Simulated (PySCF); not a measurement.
## Distorted geometries of Ra(MeCOO)2

Ra(MeCOO)2 (singlet). PySCF 2.14.0, RKS TPSS, Ra CRENBL with ECP78, O def2-SVP, C def2-SVP, H def2-SVP; non-relativistic Hamiltonian with scalar-relativistic core potentials where named; density fitting; no spin-orbit coupling. Relaxed geometry:

```xyz
15

Ra    0.0083    0.0000    0.0000
O     0.7854    0.7956    2.4516
O    -0.8027   -0.7983    2.4398
C    -0.0126   -0.0026    3.0566
C     0.0014   -0.0140    4.5801
H    -0.8494   -0.5862    4.9793
H     0.9435   -0.4771    4.9252
H    -0.0115    1.0197    4.9642
O     0.7854   -0.7956   -2.4516
O    -0.8027    0.7983   -2.4398
C    -0.0126    0.0026   -3.0566
C     0.0014    0.0140   -4.5801
H    -0.8494    0.5862   -4.9793
H     0.9435    0.4771   -4.9252
H    -0.0115   -1.0197   -4.9642
```

Question: Order these distorted geometries by energy above the relaxed one, lowest first.
A.
```xyz
15

Ra    0.1066    0.0346   -0.0196
O     0.7745    0.9580    2.4482
O    -0.7600   -0.6684    2.3094
C    -0.0150   -0.0472    2.9587
C    -0.1252   -0.1048    4.5714
H    -0.8252   -0.5476    4.8730
H     0.9666   -0.6075    4.9930
H    -0.0762    1.0311    4.9917
O     0.9369   -0.8302   -2.3800
O    -0.8615    0.8028   -2.3764
C     0.0777    0.0072   -3.0381
C    -0.0082   -0.0241   -4.5808
H    -0.9712    0.6614   -4.9915
H     0.9989    0.3907   -4.8532
H    -0.1019   -1.0561   -4.9058
```
B.
```xyz
15

Ra    0.0063   -0.0393    0.0132
O     0.7708    0.8573    2.4279
O    -0.8120   -0.7934    2.4435
C    -0.0200   -0.0395    3.0993
C    -0.0212   -0.0366    4.6102
H    -0.8125   -0.5767    5.0082
H     0.8971   -0.5047    4.9224
H     0.0445    1.0435    4.9655
O     0.7974   -0.7588   -2.4498
O    -0.8147    0.7941   -2.4669
C    -0.0060    0.0271   -3.0778
C     0.0454    0.0150   -4.5934
H    -0.8520    0.5683   -4.9809
H     0.9551    0.4626   -4.9560
H    -0.0613   -1.0187   -4.9656
```
C.
```xyz
15

Ra   -0.2782    0.0217    0.1481
O     0.7729    0.7898    2.4989
O    -0.7936   -0.7879    2.2406
C    -0.1902   -0.0365    2.9974
C     0.4222   -0.1658    4.5457
H    -0.6593   -0.5110    5.0250
H     0.9616   -0.8157    4.8558
H     0.0134    0.9529    5.1537
O     0.9731   -0.7454   -2.3899
O    -0.9813    0.8932   -2.5579
C     0.0974    0.0750   -3.0767
C     0.2132   -0.0047   -4.6029
H    -0.9357    0.7162   -5.0637
H     0.7876    0.5713   -4.7541
H    -0.2864   -0.9531   -5.0201
```

Answer: B (0.39 eV), A (3.56 eV), C (10.27 eV).

Question: Which forces (eV/Å) act in the one that lies 10.27 eV up?

Answer: 
```
Ra    1.18   1.44  -4.90
O    -3.01  -0.50  -0.52
O    -3.66  -2.81   2.79
C     9.39   2.61   2.31
C   -16.96  10.99  -2.25
H     1.94  -0.49  -0.37
H     8.39  -8.33   3.74
H     2.87  -2.85  -1.88
O    -3.64   3.57  -1.36
O     4.97  -3.62  -0.76
C    -1.99  -0.62   3.09
C   -20.85 -12.09   4.26
H     3.13  -1.52   1.46
H    15.84  13.36  -5.82
H     2.39   0.85   0.21
```
Forces carry noise of the integration grid, about 0.01 to 0.03 eV/Å.

No frequency check is given that shows the relaxed geometry to be a minimum.

Timing: 4 timed runs behind this (inputs of 15 atoms) took 9.2 to 45 s of wall time each, on 4 threads of Intel Xeon Platinum 8488C (Sapphire Rapids). The hosts were shared, so the times are rough.
